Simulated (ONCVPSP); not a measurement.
# revPBE ONCV dataset for manganese (Mn), scalar-relativistic all-electron reference.

ONCVPSP 4.0.1 was run on this input:

```
# ATOM AND REFERENCE CONFIGURATION
# atsym  z   nc   nv     iexc    psfile
  Mn 25.00    4    3  -102130      upf
#
#   n    l    f
    1    0    2.00
    2    0    2.00
    2    1    6.00
    3    0    2.00
    3    1    6.00
    3    2    5.00
    4    0    1.50
#
# PSEUDOPOTENTIAL AND OPTIMIZATION
# lmax
    2
#
#   l,   rc,      ep,       ncon, nbas, qcut
    0    1.85    0.00    5    9    3.60
    1    1.00    0.00    3    8    8.70
    2    1.10    0.00    4    9   15.00
#
# LOCAL POTENTIAL
# lloc, lpopt,  rc(5),   dvloc0
    4    5    0.80   -1.00
#
# VANDERBILT-KLEINMAN-BYLANDER PROJECTORs
# l, nproj, debl
    0    2    1.40
    1    2    2.80
    2    2    2.40
#
# MODEL CORE CHARGE
# icmod, fcfact, rcfact
    3    2.50    1.25
#
# LOG DERIVATIVE ANALYSIS
# epsh1, epsh2, depsh
   -4.00    5.00    0.02
#
# OUTPUT GRID
# rlmax, drl
    6.00    0.01
#
# TEST CONFIGURATIONS
# ncnf
    4
# nvcnf
#   n    l    f
    3
    3    1    6.00
    3    2    5.00
    4    0    2.00
#
    3
    3    1    6.00
    3    2    5.00
    4    0    1.00
#
    3
    3    1    6.00
    3    2    5.00
    4    0    0.00
#
    3
    3    1    6.00
    3    2    4.00
    4    0    0.00
#
```

Command:

```bash
oncvpsp.x < Mn.dat > Mn.out
```

The program printed (shortened: citation, most of the input echo, consistency checks and plot data are left out):

```
ONCVPSP  (Optimized Norm-Conservinng Vanderbilt PSeudopotential)
scalar-relativistic version 4.0.1

#   n    l    f        energy (Ha)
    1    0    2.00    -2.3644878E+02
    2    0    2.00    -2.7485409E+01
    2    1    6.00    -2.3298495E+01
    3    0    2.00    -3.3016533E+00
    3    1    6.00    -2.1502532E+00
    3    2    5.00    -3.8935428E-01
    4    0    1.50    -3.0488206E-01

Reference configufation results
  iterations    30
  all-electron total energy (Ha)   -1.15830962D+03

Begin loop to  construct optimized pseudo wave functions
and semi-local pseudopoentials for all angular momenta

   Wellstate for l =  0  n =  5
     eigenvalue =   1.0951
     asymptotic potential =   1.5951
     half-point radius =  3.3878

Calculating optimized projector #   1

 for l=   0

    Fraction of norm inside rc  0.137744
    Optimizing pswf for qcut=   3.59 a_B^-1,  ecut=   6.44 Ha

optimize: ERROR ps0norm > uunorm, code will stop
```

The run stopped because the continuity conditions at rc already need more norm inside rc than the all-electron wave has, so norm conservation cannot be met.

The run took about 0.34 s on one core of a shared server CPU.
